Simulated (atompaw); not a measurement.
# Logarithmic derivatives: Ge (Z = 32), PAW (atompaw)

* Element: Ge (Z = 32)
* Generator: atompaw 4.2.0.5
* Type: PAW
* Functional: PBE
* Relativity: scalar-relativistic
* Frozen core: [Ar]
* Valence charge: 14
* Reference configuration: 3d10 4s2 4p2
* Partial waves: 4s (bound): rc 1.75 bohr; 4s channel at 1.2 Ry: rc 1.75 bohr; 4p (bound): rc 1.70 bohr; 4p channel at 1.55 Ry: rc 1.70 bohr; 3d (bound): rc 1.30 bohr; 3d channel at -0.3 Ry: rc 1.30 bohr
* Local potential: troulliermartins scheme with l = 3 at 1 Ry, radius 1.40 bohr
* Core correction: smooth core density matched at 1.05 bohr
* Augmentation charge: besselshape compensation charge, radius 1.60 bohr; PAW radius 1.75 bohr; waves and projectors: custom rrkj vanderbiltortho

The phase is arctan(r·u′/u) with u = r·R(r), unwrapped; energies in Ry, scanned from -4 to 5 Ry. A pole is an energy at which the radial function vanishes at the test radius. The pseudo phase is shifted by a multiple of π to meet the all-electron one at the reference energy, and phase errors are pseudo minus all-electron; the curves can meet again beyond the range given. Levels narrower than the energy grid can be missing from the lists of poles.

```json
{"channel": "s", "radius (bohr)": "1.76", "reference energy (Ry)": "-0.86", "poles, all-electron": "3.98", "poles, pseudo": "3.98", "unbroken range about the reference energy with phases within 0.05 rad": "the whole range", "phase error 1 Ry above the reference energy (rad)": "+0.000"}
{"channel": "p", "radius (bohr)": "1.76", "reference energy (Ry)": "-0.29", "poles, all-electron": "none", "poles, pseudo": "4.10", "unbroken range about the reference energy with phases within 0.05 rad": "below 4.0", "phase error 1 Ry above the reference energy (rad)": "-0.000"}
{"channel": "d", "radius (bohr)": "1.76", "reference energy (Ry)": "-2.15", "poles, all-electron": "-1.94", "poles, pseudo": "-1.94", "unbroken range about the reference energy with phases within 0.05 rad": "the whole range", "phase error 1 Ry above the reference energy (rad)": "-0.000"}
```

Phases in the p channel:

| E (Ry) | all-electron | pseudo |
| --- | --- | --- |
| -4.00 | 1.255 | 1.252 |
| -3.52 | 1.229 | 1.227 |
| -3.04 | 1.198 | 1.196 |
| -2.56 | 1.158 | 1.157 |
| -2.08 | 1.105 | 1.105 |
| -1.60 | 1.034 | 1.033 |
| -1.12 | 0.930 | 0.930 |
| -0.64 | 0.770 | 0.770 |
| -0.16 | 0.510 | 0.510 |
| 0.32 | 0.098 | 0.098 |
| 0.80 | -0.402 | -0.403 |
| 1.28 | -0.802 | -0.802 |
| 1.76 | -1.053 | -1.053 |
| 2.24 | -1.208 | -1.209 |
| 2.72 | -1.310 | -1.312 |
| 3.20 | -1.382 | -1.387 |
| 3.68 | -1.435 | -1.451 |
| 4.16 | -1.477 | -1.651 |
| 4.64 | -1.511 | -4.603 |

Run time: the atompaw run behind this needed 7.4 s (wall time) on one thread (processor not recorded).
